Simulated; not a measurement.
A set of 12 reactions (atomization), with CCSD(T)/CBS values in kJ/mol:

```json
{"reaction": "`[SiH3][NH][AlH][BH]Cl` → Al• + B• + Cl• + 6 H• + N• + Si•", "ΔE": "3448.4"}
{"reaction": "`[NH][Si](O)(O)Cl`• → Cl• + 3 H• + N• + 2 O• + Si•", "ΔE": "2967.1"}
{"reaction": "`F[SiH](F)C(F)(F)F` → C• + 5 F• + H• + Si•", "ΔE": "3267.1"}
{"reaction": "`F[SiH]1COC=N1` → 2 C• + F• + 4 H• + N• + O• + Si•", "ΔE": "4177.2"}
{"reaction": "`CC1(C)C=C1` → 5 C• + 8 H•", "ΔE": "5324.6"}
{"reaction": "`CC(N)[SiH2]F` → 2 C• + F• + 8 H• + N• + Si•", "ΔE": "4789.3"}
{"reaction": "`C1O[SiH2]C[SiH2]1` → 2 C• + 8 H• + O• + 2 Si•", "ΔE": "4757.4"}
{"reaction": "`CC(N)(F)S` → 2 C• + F• + 6 H• + N• + S•", "ΔE": "4002.4"}
{"reaction": "`BCOC[SiH3]` → B• + 2 C• + 9 H• + O• + Si•", "ΔE": "4902.5"}
{"reaction": "`[SiH3][SiH]1C=N[SiH2]1` → C• + 7 H• + N• + 3 Si•", "ΔE": "3934.9"}
{"reaction": "`C=C([SiH3])[SiH2]C` → 3 C• + 10 H• + 2 Si•", "ΔE": "5398.6"}
{"reaction": "`C=C[Si](N)(F)Cl` → 2 C• + Cl• + F• + 5 H• + N• + Si•", "ΔE": "4408.8"}
```

Isolated molecules relaxed with PBE0-D4/def2-TZVP; ΔE leaves out vibrations. CBS: MP2 limit from def2 TZ/QZ plus the TZ coupled-cluster correction, frozen cores. This one scheme is used for every species, atoms too. For atomizations the MP2-based limit and the directly extrapolated one differ by several kJ/mol either way, and by 10 to 25 for some Ge, Se and Sn compounds, so smaller differences from it don't rank the levels. DFT in def2-TZVPP. B3LYP here is the variant with VWN-RPA as its local correlation; programs differ in this. Open shells (•) are unrestricted, without spin–orbit coupling. Spin–orbit coupling would lower the free atoms: a little for Al, B, C, Cl, F, O, S, Si. Each species was taken in one conformer, which may not be the lowest.

Q: Give the mean, mean absolute and largest difference (level minus CCSD(T)/CBS, kJ/mol) for: LDA (SPW92), B97M-V, B3LYP-D4, BHLYP-D4, CAM-B3LYP-D4, ωB97M-V, PBE-QIDH, PBE, B3LYP, CCSD/def2-TZVPP, CCSD(T)/def2-TZVPP, SCS-MP2/def2-QZVPP, HF/CBS(def2), CCSD/CBS(def2). (Best estimate.)

A: the program gave:
| level | mean | mean absolute | largest |
| --- | --- | --- | --- |
| LDA (SPW92) | 609.1 | 609.1 | 776.0 |
| B97M-V | 11.2 | 15.2 | 34.9 |
| B3LYP-D4 | -5.1 | 12.4 | -44.5 |
| BHLYP-D4 | -123.6 | 123.6 | -206.3 |
| CAM-B3LYP-D4 | 18.1 | 18.1 | 45.0 |
| ωB97M-V | 14.5 | 14.5 | 26.7 |
| PBE-QIDH | -33.8 | 36.8 | -56.4 |
| PBE | 46.4 | 50.8 | 126.7 |
| B3LYP | -46.6 | 46.6 | -70.9 |
| CCSD/def2-TZVPP | -181.8 | 181.8 | -215.0 |
| CCSD(T)/def2-TZVPP | -118.1 | 118.1 | -131.9 |
| SCS-MP2/def2-QZVPP | 14.8 | 15.6 | 39.5 |
| HF/CBS(def2) | -1157.5 | 1157.5 | -1355.4 |
| CCSD/CBS(def2) | -63.7 | 63.7 | -84.7 |

The largest T1 diagnostic in the set is 0.018, for Al• (customary mark 0.045).

CCSD(T)/CBS is a level of theory with its own doubt, and the functionals carry their triple-zeta basis error, so these figures describe this set and don't rank the functionals.

Wall-clock times of runs on species here (8 to 15 atoms): PBE0-D4/def2-TZVPP single point (12 runs), 1.6 to 6.5 s each; CAM-B3LYP-D4/def2-TZVPP single point (12 runs), 2.1 to 8 s each; B97M-V/def2-TZVPP single point (12 runs), 4.3 to 13 s each; wB97M-V/def2-TZVPP single point (12 runs), 5.5 to 21 s each; PBE0-D4/def2-TZVP relaxation (12 runs), 13 s to 1.9 min each; CCSD(T)/def2-TZVPP single point (12 runs), 49 s to 17 min each. They ran on 4 threads of various AMD EPYC, Arm Neoverse and Intel Xeon processors. The hosts were shared, so the times are rough. The program was a development build.
